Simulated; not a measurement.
W(NH)2(CH2SiH3)2 (C₂H₁₂N₂Si₂W) was relaxed with r2SCAN-D4 (def2-SVP) in these states: charge +1 doublet, neutral singlet. The geometries follow in no particular order.

In the def2 sets W takes a core potential; there is no spin–orbit coupling.

A:

```tsv
atom	x (Å)	y (Å)	z (Å)
W1	0.063	0.079	0.206
N2	-0.963	-0.455	1.536
H3	-1.237	-0.498	2.515
N4	1.392	1.126	0.700
H5	1.943	1.637	1.386
C6	-1.159	1.192	-1.117
Si7	-2.024	2.722	-0.445
H8	-0.517	1.496	-1.968
H9	-1.935	0.494	-1.491
H10	-2.962	2.349	0.656
H11	-1.028	3.701	0.085
H12	-2.818	3.410	-1.515
C13	0.915	-1.655	-0.660
Si14	1.960	-2.770	0.439
H15	0.070	-2.256	-1.055
H16	1.538	-1.318	-1.513
H17	3.108	-2.011	1.022
H18	1.134	-3.320	1.555
H19	2.519	-3.925	-0.336
```

B:

```xyz
19

W    -0.105    0.022   -0.050
N    -0.188   -0.645   -1.689
H    -0.609   -0.858   -2.597
N    -1.585    0.858    0.460
H    -2.539    1.217    0.367
C     1.439    1.434   -0.045
Si    1.099    2.834   -1.298
H     1.501    1.829    0.989
H     2.370    0.890   -0.303
H     1.067    2.262   -2.671
H    -0.192    3.493   -0.957
H     2.237    3.795   -1.145
C     0.177   -1.592    1.250
Si   -1.261   -2.842    1.121
H     1.138   -2.066    0.967
H     0.247   -1.166    2.271
H    -2.542   -2.148    1.429
H    -1.279   -3.425   -0.248
H    -0.975   -3.892    2.148
```

Q: Judge from the bond lengths which geometry belongs to which state (an estimate).

A: A is the neutral singlet (C6–Si7 1.881 Å, C13–Si14 1.881 Å, W1–C13 2.118 Å); B is the charge +1 doublet (C6–Si7 1.910 Å, C13–Si14 1.910 Å, W1–C13 2.092 Å).

Timing: of two timed runs behind this (r2SCAN-D4/def2-SVP relaxation; inputs of 19 atoms), the shorter took 45 s of wall time and the longer 99 s, on 4 threads of Arm Neoverse V1. Launch command: `dft run in.yaml --threads 4 --pin off --events-out ev --progress --plain --max-ram 4787MiB`. The hosts were shared with other jobs. The program was a development build.
